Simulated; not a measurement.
`CBNC=[Se]` + HCl → `ClC=[Se]` + `CBN` at 500 K and 1 bar (substitution at a C–N bond).

Isolated molecules relaxed with PBE0-D4/def2-TZVP; ΔE leaves out vibrations. CCSD(T)/CBS adds triple-zeta CCSD(T) − MP2 to the extrapolated MP2 energy (def2 sets, frozen cores). This one scheme is used for every species. For Se outer-core shells are correlated without core-valence functions, which leaves a few kJ/mol of doubt a bond. Scalar relativity is left out up to krypton. One conformer a species, not always the lowest.

| species | CCSD(T)/CBS energy (Eh) | H − E (kJ/mol) | S (J/(mol·K)) |
| --- | --- | --- | --- |
| `CBNC=[Se]` | -2559.94708 | 264.7 | 406.0 |
| HCl | -460.38127 | 32.5 | 201.9 |
| `ClC=[Se]` | -2899.09740 | 65.8 | 310.3 |
| `CBN` | -121.21267 | 233.6 | 318.2 |

H − E and S are ideal-gas, rigid-rotor, harmonic terms from PBE0-D4/def2-TZVP, for one conformer and one mirror image of each species. 1 Eh = 2625.50 kJ/mol, R = 8.31446 J/(mol·K).

Question: By hand: ΔE, ΔH, ΔS and ΔG.

Answer: ΔE = (-2899.09740) + (-121.21267) − (-2559.94708) − (-460.38127) = 0.01828 Eh = 48.0 kJ/mol. Δ(H − E) = 65.8 + 233.6 − 264.7 − 32.5 = 2.2, so ΔH = 50.2 kJ/mol. ΔS = 310.3 + 318.2 − 406.0 − 201.9 = 20.6 J/(mol·K). ΔG = 50.2 − 500 × (20.6)/1000 = 39.9 kJ/mol.

Question: By hand: the equilibrium constant, and the temperature at which ΔG would vanish if ΔH and ΔS stayed fixed.

Answer: log₁₀ K = −ΔG/(RT ln 10) = -4.2. ΔG = 0 at ΔH/ΔS = 2437 K.

ΔH outweighs TΔS. A doubt of 5 kJ/mol in ΔE shifts log₁₀ K by 0.5 here. Other conformers and mirror images would add mixing entropy, several J/(mol·K) or more a flexible species. These are equilibria of isolated gas molecules and say nothing of rates. Largest T1 diagnostic: 0.017 (customary marks: 0.02 for closed shells, 0.045 for open ones).

Wall times of runs on species here (2 to 11 atoms): PBE0-D4/def2-TZVP relaxation (4 runs), 0.65 to 37 s each; PBE0-D4/def2-TZVP vibrational analysis (4 runs), 1.5 s to 7.5 min each. They ran on 2 to 4 threads of Arm Neoverse V1 or Arm Neoverse V2 (where recorded). Some hosts were shared with other jobs. The program was a development build.
